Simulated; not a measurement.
Calculated with an electronic-structure code (gas phase, PBE0-D4/def2-TZVP geometries, no zero-point term in ΔE). CCSD(T)/CBS is the MP2 limit (def2-TZVPP, def2-QZVPP) plus CCSD(T) − MP2 in def2-TZVPP, frozen cores. Functionals use def2-TZVPP. Each species was taken in one conformer, which may not be the lowest.

Consider the redistribution: `O=C([SiH3])O[SiH2]F` + `C=C[SiH3]` → `F[SiH2][SiH3]` + `C=COC(=O)[SiH3]`.

```json
{"level": "PBE0-D4", "ΔE (kcal/mol)": "34.8"}
{"level": "PBE0", "ΔE (kcal/mol)": "34.5"}
{"level": "MP2/def2-QZVPP", "ΔE (kcal/mol)": "43.6"}
{"level": "HF/CBS(def2)", "ΔE (kcal/mol)": "43.6"}
```

(1) What does CCSD(T)/CBS give? (Best estimate.)

Largest T1 diagnostic among the species: 0.016.

Results:

(1) Computed: +40.8 kcal/mol. The listed levels differ from it by -6.0, -6.3, 2.8, 2.8 kcal/mol.

The D4 term adds +0.8 kcal/mol with B3LYP and +0.4 kcal/mol with PBE0; it sums over pairs of atoms, weighted by their polarisabilities, and B3LYP, whose exchange is more repulsive, gets the larger term. From PBE to PBE0 (25 % exact exchange), in def2-TZVPP and without D4, ΔE moves by +2.9 kcal/mol.

B3LYP here is the variant with VWN-RPA as its local correlation; programs differ in this.

CCSD(T)/CBS has its own doubt, a few kJ/mol and more with outer-core shells, so smaller differences from it don't rank the levels.

Wall-clock times of runs on species here (8 to 12 atoms): PBE0-D4/def2-TZVPP single point (4 runs), 1.9 to 3.6 s each; CCSD(T)/def2-TZVPP single point (4 runs), 13 s to 5.1 min each. They ran on 2 to 4 threads of AMD EPYC 7B13 or Arm Neoverse V1 (where recorded). Some hosts were shared, and the program was a development build.
